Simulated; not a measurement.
Coulomb parameter of the 5f shell of the einsteinium ion Es+ in the model configuration [Rn] 5f9 6d2 7s1, as a second difference U = [E(n + 0.25) + E(n - 0.25) - 2 E(n)] / (0.25)^2 with all orbitals relaxed. "Bare": the charge of the atom changes with n. "Screened": the 6d shell takes up the change at fixed total charge, which measures U(5f,5f) + U(6d,6d) - 2 U(5f,6d). All-electron calculation, Dirac Kohn-Sham, BLYP, spin-unpolarised, spherical densities, finite nucleus; open shells are shared between the two j in proportion to 2j + 1; Fermi nuclear charge, rms radius 5.85 fm (estimated from 0.836 A^(1/3) + 0.57 fm). Program: a radial shooting solver on a logarithmic mesh with Libxc functionals.

case                     configuration  E - E(n) (eV)
start                 [Rn] 5f9 6d2 7s1          0.000
bare +0.25         [Rn] 5f9.25 6d2 7s1         -4.502
bare -0.25         [Rn] 5f8.75 6d2 7s1          5.325
screened +0.25  [Rn] 5f9.25 6d1.75 7s1         -2.600
screened -0.25  [Rn] 5f8.75 6d2.25 7s1          2.808

U(bare) = 13.175 eV, U(screened by 6d) = 3.330 eV, against the Slater integral F0(5f,5f) = 22.769 eV with frozen orbitals.

Time and hardware: 5 timed runs behind this needed 0.2 to 0.21 s of wall time each (median 0.2 s), on one thread (processor not recorded).
